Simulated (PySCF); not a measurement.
Computed magnetic data of one metal complex (SC-NEVPT2 in the d shell, PySCF, with spin-orbit coupling):

```csv
T / K,χT / cm³ K mol⁻¹,μeff / μB
2,2.540,4.51
5,2.853,4.78
10,2.940,4.85
20,2.966,4.87
30,2.971,4.87
50,2.975,4.88
75,2.977,4.88
100,2.978,4.88
150,2.981,4.88
200,2.983,4.88
250,2.985,4.89
300,2.987,4.89
```

Powder magnetisation at 2 K: 1.07 μB at 0.5 T, 1.84 μB at 1 T, 2.69 μB at 2 T, 3.15 μB at 3 T, 3.61 μB at 5 T, 3.80 μB at 7 T.

Which of these complexes, all computed at model or optimised geometries, gave the data?
A. [FeF4]2- (d6, distorted tetrahedral)
B. [Fe(NCS)6]4- (d6, octahedral)
C. [MnF6]3- (d4, octahedral)
D. [Cr(SH)4]2- (d4, square planar)

D. [Cr(SH)4]2- (d4, square planar) has NEVPT2: 2S+1 = 5, 4.89 μB at 300 K, 4.85 μB at 10 K, 3.80 μB at 7 T. The others: [MnF6]3- (d4, octahedral) has NEVPT2: 2S+1 = 5, 4.86 μB at 300 K, 4.39 μB at 10 K, 2.82 μB at 7 T; [Fe(NCS)6]4- (d6, octahedral) has NEVPT2: 2S+1 = 5, 5.68 μB at 300 K, 5.08 μB at 10 K, 3.63 μB at 7 T; [FeF4]2- (d6, distorted tetrahedral) has NEVPT2: 2S+1 = 5, 5.19 μB at 300 K, 4.74 μB at 10 K, 2.94 μB at 7 T.

Time and hardware: 4 timed runs behind this (inputs of 5 to 19 atoms) took 9.2 s to 2.6 min of wall time each, on one thread of Arm Neoverse V1 or Intel Xeon 6975P-C. The hosts were shared with other jobs, which can slow a run.
